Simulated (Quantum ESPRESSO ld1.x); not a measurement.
Values are calculated unless marked as measured or tabulated.
Lr IV, 100 electrons, occupied as [Rn] 5f14 (the NIST ground configuration).

Level of theory: Dirac Kohn-Sham, BP86, spin-unpolarised, spherical densities, point nucleus (ld1.x of Quantum ESPRESSO 7.5).

Energy parts (Ry):
part                      energy
total                  -75574.86
kinetic                100515.91
electron-nucleus      -202374.94
Hartree                 27480.75
exchange-correlation    -1196.59

Orbitals (lengths in bohr, moments of r in powers of bohr; <r^-3> diverges for s and p1/2):
orbital  occ.  eigenvalue (Ry)  <r^-3>  small-component weight
1s1/2       2         -11310.6       -                1.68e-01
2s1/2       2         -2210.92       -                4.06e-02
2p1/2       2         -2137.58       -                4.07e-02
2p3/2       4         -1634.23   53710                3.25e-02
3s1/2       2         -578.572       -                1.41e-02
3p1/2       2         -545.614       -                1.41e-02
3p3/2       4         -426.224   14020                1.16e-02
3d3/2       4         -377.226    2523                1.15e-02
3d5/2       6         -354.921    1800                1.10e-02
4s1/2       2         -158.019       -                5.34e-03
4p1/2       2         -142.768       -                5.23e-03
4p3/2       4         -109.932    3935                4.30e-03
4d3/2       4         -86.7362   681.0                4.08e-03
4d5/2       6         -81.0339   470.7                3.87e-03
4f5/2       6         -50.4774   123.8                3.52e-03
4f7/2       8         -48.8658   113.9                3.44e-03
5s1/2       2         -38.4038       -                1.90e-03
5p1/2       2         -32.0310       -                1.79e-03
5p3/2       4         -23.3081    1037                1.42e-03
5d3/2       4         -14.2079   155.6                1.19e-03
5d5/2       6         -12.9360   105.1                1.11e-03
6s1/2       2         -7.08851       -                4.66e-04
6p1/2       2         -5.15281       -                3.77e-04
6p3/2       4         -3.77246   151.4                2.56e-04
5f5/2       6         -2.84681   15.87                6.40e-04
5f7/2       8         -2.65076   14.09                6.06e-04
7s1/2       0         -1.85478       -                8.54e-05
6d3/2       0         -1.79065   11.76                1.22e-04
6d5/2       0         -1.69717   7.661                1.10e-04

The highest occupied level is 5f7/2 at -36.065 eV. The density falls to 0.001 e/bohr^3 at r = 3.23 bohr. Summed over all electrons, <r^2> = 46.51 bohr^2, which gives a Langevin (diamagnetic) susceptibility term of -36.8 x 10^-6 cm^3/mol.

Time and hardware: the run behind this needed 0.92 s of wall time on one thread (processor not recorded).
